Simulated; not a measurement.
Minus the highest occupied eigenvalue as an estimate of the ionisation energy, Cf20+ to Cf39+. The LB94 potential has the -1/r tail that LDA and GGA lack but no energy functional. All-electron calculation, Dirac Kohn-Sham, LB94 model potential, spin-unpolarised, spherical densities, finite nucleus; open shells fill j = l - 1/2 first; Fermi nuclear charge, rms radius 5.84 fm (estimated from 0.836 A^(1/3) + 0.57 fm). Program: a radial shooting solver on a logarithmic mesh with Libxc functionals.

| species | configuration | HOMO | -e(HOMO) (eV) | <r> (bohr) | IE, NIST (eV) | kind |
|---|---|---|---|---|---|---|
| Cf20+ | [Xe] 4f14 5d10 | 5d5/2 | 537.22 | 0.729 | 536 | theory |
| Cf21+ | [Xe] 4f14 5d9 | 5d5/2 | 568.43 | 0.722 | 566 | theory |
| Cf22+ | [Xe] 4f14 5d8 | 5d5/2 | 600.10 | 0.715 | 597 | theory |
| Cf23+ | [Xe] 4f14 5d7 | 5d5/2 | 632.20 | 0.708 | 630 | theory |
| Cf24+ | [Xe] 4f14 5d6 | 5d5/2 | 664.75 | 0.702 | 662 | theory |
| Cf25+ | [Xe] 4f14 5d5 | 5d5/2 | 697.74 | 0.695 | 695 | theory |
| Cf26+ | [Xe] 4f14 5d4 | 5d3/2 | 748.25 | 0.672 | 744 | theory |
| Cf27+ | [Xe] 4f14 5d3 | 5d3/2 | 782.83 | 0.666 | 778 | theory |
| Cf28+ | [Xe] 4f14 5d2 | 5d3/2 | 817.86 | 0.660 | 814 | theory |
| Cf29+ | [Xe] 4f14 5d1 | 5d3/2 | 853.33 | 0.655 | 847 | theory |
| Cf30+ | [Xe] 4f14 | 5p3/2 | 1009.7 | 0.625 | 1010 | theory |
| Cf31+ | [Kr] 4d10 4f14 5s2 5p5 | 5p3/2 | 1047.3 | 0.621 | 1050 | theory |
| Cf32+ | [Kr] 4d10 4f14 5s2 5p4 | 5p3/2 | 1085.3 | 0.616 | 1090 | theory |
| Cf33+ | [Kr] 4d10 4f14 5s2 5p3 | 5p3/2 | 1123.7 | 0.612 | 1120 | theory |
| Cf34+ | [Kr] 4d10 4f14 5s2 5p2 | 5p1/2 | 1274.8 | 0.555 | 1250 | theory |
| Cf35+ | [Kr] 4d10 4f14 5s2 5p1 | 5p1/2 | 1317.5 | 0.551 | 1300 | theory |
| Cf36+ | [Kr] 4d10 4f14 5s2 | 5s1/2 | 1439.7 | 0.540 | 1420 | theory |
| Cf37+ | [Kr] 4d10 4f14 5s1 | 5s1/2 | 1484.0 | 0.537 | 1470 | theory |
| Cf38+ | [Kr] 4d10 4f14 | 4f7/2 | 1736.3 | 0.304 | 1620 | theory |
| Cf39+ | [Kr] 4d10 4f13 | 4f7/2 | 1808.2 | 0.302 | 1700 | theory |

Reference values: NIST Atomic Spectra Database (exp. = measured, semi-emp. = semi-empirical, theory = theoretical value adopted there). Spin polarisation and multiplet splitting are left out.

Beside tabulated values, note that spin-unpolarised runs miss the spin-polarisation part of the exchange energy of open shells.

Cost: 20 timed runs behind this needed 0.16 to 0.21 s of wall time each (median 0.2 s), on one thread (processor not recorded).
